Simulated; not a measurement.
Reactions of CH6OSeSn, SMILES `C[O][SnH2][SeH]`.

Program: an electronic-structure code. Geometries: PBE0-D4/def2-TZVP. ΔE: electronic, gas phase. CCSD(T)/CBS adds triple-zeta CCSD(T) − MP2 to the extrapolated MP2 energy (def2 sets, frozen cores). This one scheme is used for every species. Functionals use def2-TZVPP. B3LYP here is the variant with VWN-RPA as its local correlation; programs differ in this. def2 core potentials past Kr. For Se, Sn outer-core shells are correlated without core-valence functions, which leaves a few kJ/mol of doubt a bond. Scalar relativity is left out up to krypton. Each species was taken in one conformer, which may not be the lowest.

```csv
reaction,B2PLYP (eV),B3LYP-D4 (eV)
`C[O][SnH2][SeH]` + `[SiH3]BCl` → `[SiH3]B(Cl)[SeH]` + `C[O][SnH3]`,0.03,0.04
`C[O][SnH2][SeH]` + `C[Se]BCl` → `C[O][SnH2][Se]C` + `ClB[SeH]`,0.10,0.08
`C[O][SnH2][SeH]` + `[OH][Sn]([F])([F])[F]` → `[F][Sn]([F])([F])[SeH]` + `C[O][SnH2][OH]`,-0.06,-0.08
`C[O][SnH2][SeH]` + `[OH][AlH][AlH2]` → `[AlH2][AlH][SeH]` + `C[O][SnH2][OH]`,0.76,0.79
`C[O][SnH2][SeH]` + `C[SeH]` → `C[O][SnH2][Se]C` + H₂Se,0.05,0.02
`C[O][SnH2][SeH]` + CH₄ → `[SeH][SnH3]` + dimethyl ether,1.14,1.14
`C[O][SnH2][SeH]` + H–F → `C[O][SnH2][F]` + H₂Se,0.14,0.17
`C[O][SnH2][SeH]` + `CC1COC1` → `C[O][SnH2][Se]C` + `C1COC1`,0.17,0.15
`C[O][SnH2][SeH]` + HCl → `[Cl][SnH2][SeH]` + CH₃OH,-0.74,-0.74
`C[O][SnH2][SeH]` + `NBCl` → `CB(N)Cl` + `[OH][SnH2][SeH]`,-1.06,-1.02
```

(1) Give the CCSD(T)/CBS values in the same order. (Estimate.)

Largest T1 diagnostic: 0.015, for `[OH][Sn]([F])([F])[F]`.

## Answers

(1) The calculation gave: 0.05, 0.08, -0.03, 0.74, 0.01, 1.22, 0.27, 0.17, -0.71, -1.09 eV.

Wall-clock times of runs on species here (2 to 13 atoms): PBE0-D4/def2-TZVPP single point (27 runs), 0.15 to 8 s each on 2 to 4 threads, plus one NVIDIA H100 GPU for one of the runs; PBE0-D4/def2-TZVP vibrational analysis (23 runs), 1.2 s to 7.6 min each on 2 to 4 threads. They ran on various AMD EPYC and Arm Neoverse processors (where recorded). Some hosts and some GPUs were shared with other jobs. The program was a development build.
